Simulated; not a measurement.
The input (input.yaml):

```yaml
crystal:
  periodic: [false, false, false]
  atoms:
    - { symbol: Ge, position_ang: [0.297786, 0.311453, -0.018614] }
    - { symbol: Ge, position_ang: [-0.232579, 0.186347, 2.90059] }
    - { symbol: H, position_ang: [-1.640814, -0.331529, 2.511688] }
    - { symbol: H, position_ang: [0.486954, -0.958445, 3.67229] }
    - { symbol: H, position_ang: [-0.448958, 1.384918, 3.877137] }
    - { symbol: Cl, position_ang: [1.254665, 0.488695, -1.983658] }
    - { symbol: Cl, position_ang: [-1.588231, 1.349955, -0.305692] }
    - { symbol: Cl, position_ang: [0.233711, -1.870042, 0.15508] }
    - { symbol: O, position_ang: [1.660649, 1.403468, 0.839853] }
    - { symbol: H, position_ang: [2.599135, 1.295563, 0.548591] }
    - { symbol: H, position_ang: [1.141282, 0.926418, 1.837334] }
basis:
  gaussian: { orbitals: def2-SVP }
hamiltonian:
  xc: pbe
phonons: {}
```

Launched with:

```bash
$ dft run input.yaml --threads 4 --pin off --max-ram 5120MiB --backend cpu --events-out ev --progress --plain --runs-dir out
```

Hardware: 4 threads of AMD EPYC 9R45 96-Core Processor (Zen 5), on a shared host.

Q: Roughly how long does this run take, and how much memory?

A: 33 s, with a peak of 0.28 GiB, for 0 ionic steps.
